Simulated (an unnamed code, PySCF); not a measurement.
Species: InI (charge 0, singlet). 
Geometry from a B3LYP-D3(BJ)/def2-TZVP (unnamed code) optimisation:
```
In
I 1 2.8039
```

Wanted: vertical electron affinity (to the doublet state of charge -1; a negative value means that the extra electron is unbound and the number depends on the basis; each state is the SCF solution reached for its spin), in eV. Cores are frozen in MP2, double hybrids, RPA and coupled cluster. Open shells: UHF or UKS. Spin-orbit coupling is left out. The frozen core is the preceding noble-gas configuration, with the filled d and f shells of earlier blocks. Past Kr the def2 sets carry scalar-relativistic core potentials. Anions need diffuse functions: plain sets have none, and the def2-D sets add few, on some elements no p functions. CBS(X,Y): correlation extrapolated as X^-3; Hartree-Fock from the larger set. The bracket is a focal-point correction in the basis named.

| level | program | vertical electron affinity (eV) |
|---|---|---|
| PBE/def2-TZVPD | unnamed code | 0.47 |
| BHLYP/def2-TZVPD | unnamed code | 0.44 |
| M06-2X/def2-TZVPD | PySCF | 0.51 |
| wB97X/def2-TZVPD | unnamed code | 0.44 |
| MP2/def2-TZVPPD | unnamed code | 0.38 |
| RI-MP2/def2-TZVPPD | unnamed code | 0.38 |
| RI-MP2/def2-QZVPPD | unnamed code | 0.43 |
| CCSD(T)/def2-SVPD | unnamed code | 0.32 |
| RI-MP2/CBS(def2-TZVPPD,def2-QZVPPD)+[CCSD(T)-MP2]/def2-TZVPPD | unnamed code | 0.51 |
